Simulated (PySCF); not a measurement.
Two species compared at the same levels of theory.

First species: C₄H₁₁NSSi.
Cartesian coordinates in Å at the GFN2-xTB level; atoms count from 1:
```
atom  x, y, z in Å
C1     3.281    0.340   -0.636
S2     1.928   -0.581   -1.427
Si3    0.265    0.385   -0.467
C4    -0.281   -0.238    1.239
C5    -1.795   -0.086    1.126
C6    -2.217   -0.525   -0.273
N7    -1.222   -0.019   -1.195
H8     4.205   -0.002   -1.089
H9     3.148    1.402   -0.816
H10    3.291    0.133    0.429
H11    0.545    1.827   -0.500
H12   -0.018   -1.286    1.384
H13    0.101    0.319    2.091
H14   -2.326   -0.660    1.887
H15   -2.051    0.968    1.251
H16   -3.203   -0.122   -0.526
H17   -2.275   -1.620   -0.325
H18   -1.384   -0.228   -2.164
```

Second species: C2H5OP.
SMILES: `O=[PH]1CC1`

Levels: CAM-B3LYP/def2-SVPD for HOMO energy, LUMO energy, HOMO–LUMO gap and static isotropic polarisability; TDDFT CAM-B3LYP/def2-SVPD for lowest singlet excitation; TDA CAM-B3LYP/def2-SVPD for lowest triplet excitation (Tamm–Dancoff). Geometries: GFN2-xTB. All species are isolated and taken at one optimised geometry, non-relativistic unless stated. Electronic properties by PySCF.

```json
{"property": "HOMO energy", "column X": "-7.83 eV", "column Y": "-8.76 eV"}
{"property": "LUMO energy", "column X": "1.02 eV", "column Y": "1.35 eV"}
{"property": "HOMO–LUMO gap", "column X": "8.85 eV", "column Y": "10.11 eV"}
{"property": "lowest singlet excitation", "column X": "5.49 eV", "column Y": "6.45 eV"}
{"property": "lowest triplet excitation (Tamm–Dancoff)", "column X": "5.15 eV", "column Y": "6.00 eV"}
{"property": "static isotropic polarisability", "column X": "99.6 au", "column Y": "48.2 au"}
```

Q: Which column belongs to which species?

A: Column X is the first species and column Y the second. The first has 18 atoms and 72 electrons, the second 9 and 40.

Q: How does each property change from the first species to the second?

A: HOMO energy -0.93 eV; LUMO energy +0.33 eV; HOMO–LUMO gap +1.26 eV; lowest singlet excitation +0.96 eV; lowest triplet excitation (Tamm–Dancoff) +0.85 eV; static isotropic polarisability -51.4 au.

On the first: The polarisability is 14.75 Å³ as a volume (1 au = 0.148185 Å³), or 1.38 au for each of the 72 electrons. The principal polarisabilities are 84.5, 91.6 and 122.6 au; their mean is the isotropic value.

On the second: The polarisability is 7.14 Å³ as a volume (1 au = 0.148185 Å³), or 1.21 au for each of the 40 electrons. No computed singlet falls in the visible range (750 to 380 nm, 1.65 to 3.26 eV); S1 lies 3.19 eV above its blue end.

One conformer stands for the species.

Cost: of two timed runs behind this (TDDFT CAM-B3LYP/def2-SVPD; inputs of 9 to 18 atoms), the shorter took 25 s of wall time and the longer 89 s, on one thread (processor not recorded).
